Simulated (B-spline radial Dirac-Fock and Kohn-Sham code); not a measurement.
2p3/2 emission of Bk³⁺

System: Bk³⁺ in the configuration 1s2 2s2 2p6 3s2 3p6 3d10 4s2 4p6 4d10 4f14 5s2 5p6 5d10 5f8 6s2 6p6.

The computed values come from a radial atomic solver: independent-particle rates on relativistic LDA orbitals of the hole state (multipoles up to L = 3, Coulomb Auger matrix elements, transition energies from Dirac-Fock).

```csv
line,multipole,energy (eV),width (meV),share (%)
Lℓ (L3-M1),E1,12880.3,223,4.88
L3-M2,E2,13286.7,2.95,0.0645
L3-M3,E2,14449.2,2.71,0.0591
Lα2 (L3-M4),E1,15079.1,347,7.57
Lα1 (L3-M5),E1,15304.8,3040,66.4
Lβ6 (L3-N1),E1,17679.3,57.8,1.26
Lβ15 (L3-N4),E1,18474.8,70.8,1.55
Lβ2 (L3-N5),E1,18531.4,654,14.3
L3-N6,E2,18921.7,1.13,0.0246
L3-N7,E2,18936.5,6.17,0.135
Lβ7 (L3-O1),E1,19029.5,15.6,0.340
L3-O4,E1,19300.0,14.7,0.320
Lβ5 (L3-O5),E1,19311.7,135,2.96
L3-P1,E1,19379.0,3.25,0.0710
```

The listed lines hold 99.9 % of the radiative rate. The radiative width is 4.58 eV in the length form and 4.65 eV in the velocity form; the two differ because the transition energies are not eigenvalue differences of the potential that gave the orbitals.
